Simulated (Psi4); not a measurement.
H3Ga (SMILES [GaH3]), singlet, geometry from GFN2-xTB (such geometries of metal compounds can be far from the true shape); HF/def2-SV(P) in Psi4.

This input is right and runs as meant.

The Psi4 input:
```
memory 2 GB

molecule {
0 1
  Ga    0.00000000   -0.00000000    0.00000000
  H     0.66218224   -0.42756453    1.35383279
  H    -0.30059287    1.51137788   -0.28202977
  H    -0.36158937   -1.08381336   -1.07180302
}

set basis def2-sv(p)

energy('scf')
print_variables()
```

It converges to -1924.70843 Eh.

Edit:
```diff
-memory 2 GB
+memory 20 MB
```

Problem. Predict the outcome of the edited job.

Solution. The memory is far too small. The program stops before any SCF cycle: `psi4.driver.p4util.exceptions.ValidationError: set_memory(): Requested 19.1 MiB (20.0 MB); minimum 250 MiB (263 MB). Please, sir, I want some more.`.

Edit:
```diff
 set basis def2-sv(p)
+set maxiter 4
```

Problem. Predict the outcome of the edited job.

Solution. maxiter is too small. The run doesn't converge: `Could not converge SCF iterations in 4 iterations.`.

Edit:
```diff
-  H     0.66218224   -0.42756453    1.35383279
-  H    -0.30059287    1.51137788   -0.28202977
-  H    -0.36158937   -1.08381336   -1.07180302
+H     1.25134308   -0.80797986    2.55837319
+H    -0.56803820    2.85609026   -0.53295902
+H    -0.68330488   -2.04811042   -2.02541417
 }
```

Problem. Predict the outcome of the edited job.

Solution. Coordinates in bohr were typed where the program reads ångström. The run ends without an error, but with the wrong result: -1924.32541 Eh against -1924.70843 Eh for the correct input (240.3 kcal/mol). Signs: nuclear repulsion 16.93 Eh in place of 32.00 Eh.
